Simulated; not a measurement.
Gas-phase electronic energies from the program, PBE0-D4/def2-TZVP geometries. CBS: MP2 limit from def2 TZ/QZ plus the TZ coupled-cluster correction, frozen cores. This one scheme is used for every species. Functionals use def2-TZVPP. B3LYP here is the variant with VWN-RPA as its local correlation; programs differ in this. Triplets are unrestricted, without spin–orbit coupling. Elements past krypton have def2 core potentials. For Sn outer-core shells are correlated without core-valence functions, which leaves a few kJ/mol of doubt a bond. One conformer a species, not always the lowest.

Reaction (formal loss of a carbene): `C[O][SnH]([CH3])[OH]` → `[CH2]` (triplet) + `[CH3][SnH]([OH])[OH]`

`C[O][SnH]([CH3])[OH]`:

Z-matrix (Å, degrees):
```
C
O 1 1.402
H 1 1.100 2 113.3
H 1 1.095 2 108.9 3 -119.5
H 1 1.098 2 111.7 3 121.6
Sn 2 1.966 1 121.9 3 -31.7
O 6 1.962 2 104.4 1 126.1
C 6 2.116 2 110.4 1 -121.8
H 6 1.715 2 105.8 1 9.4
H 7 0.960 6 112.7 2 -35.9
H 8 1.089 6 110.8 2 80.7
H 8 1.090 6 108.2 2 -39.3
H 8 1.090 6 109.3 2 -158.3
```

`[CH2]` (triplet):

```xyz
3

C    -0.262   -0.013   -0.086
H     0.295    0.769   -0.578
H    -0.034   -0.755    0.663
```

`[CH3][SnH]([OH])[OH]`:

Z-matrix (Å, degrees):
```
C
Sn 1 2.120
H 1 1.090 2 110.0
H 1 1.090 2 108.6 3 -119.3
H 1 1.090 2 110.0 3 120.7
O 2 1.968 1 111.9 3 -168.9
O 2 1.967 1 103.5 3 76.5
H 2 1.704 1 120.0 3 -48.1
H 6 0.960 2 113.1 1 -57.3
H 7 0.960 2 113.6 1 -179.6
```

CCSD(T)/CBS gives +88.9 kcal/mol.

**Question.** Another level gave +56.1 kcal/mol. Which?
A. HF/def2-TZVPP
B. PBE0/def2-TZVPP
C. B3LYP-D4/def2-TZVPP
D. r2SCAN/def2-TZVPP

**Answer.** A. HF/def2-TZVPP 56.1, B3LYP-D4 88.6, PBE0 87.4, r2SCAN 83.6 kcal/mol.

Largest T1 diagnostic among the species: 0.013.

The D4 term adds +2.2 kcal/mol with B3LYP and +1.2 kcal/mol with PBE0; it sums over pairs of atoms, weighted by their polarisabilities, and B3LYP, whose exchange is more repulsive, gets the larger term. In def2-TZVPP, CCSD(T) changes the Hartree–Fock value by +30.4 kcal/mol (the triples alone add +2.5 kcal/mol) and MP2 changes it by +32.2 kcal/mol. From PBE to PBE0 (25 % exact exchange), in def2-TZVPP and without D4, ΔE moves by −2.2 kcal/mol.

CCSD(T)/CBS has its own doubt, a few kJ/mol and more with outer-core shells, so smaller differences from it don't rank the levels.

Wall times of runs on species here (3 to 13 atoms): PBE0-D4/def2-TZVPP single point (3 runs), 0.5 to 47 s each on 2 to 4 threads, plus one NVIDIA H100 GPU for one of the runs; B3LYP-D4/def2-TZVPP single point (3 runs), 0.66 to 10 s each on 2 to 4 threads, plus one NVIDIA H100 GPU for one of the runs; CCSD(T)/def2-TZVPP single point (3 runs), 1 s to 2.4 min each on 2 to 4 threads, plus one NVIDIA H100 GPU for one of the runs; PBE0-D4/def2-TZVP vibrational analysis (2 runs), 1.9 s to 1.7 min each on 2 to 4 threads; PBE0-D4/def2-TZVP relaxation (3 runs), 2.4 s to 2.2 min each on 2 to 4 threads, plus one NVIDIA H100 GPU for one of the runs. The processor was AMD EPYC 7R13 (where recorded). Some hosts and some GPUs were shared, and the program was a development build.
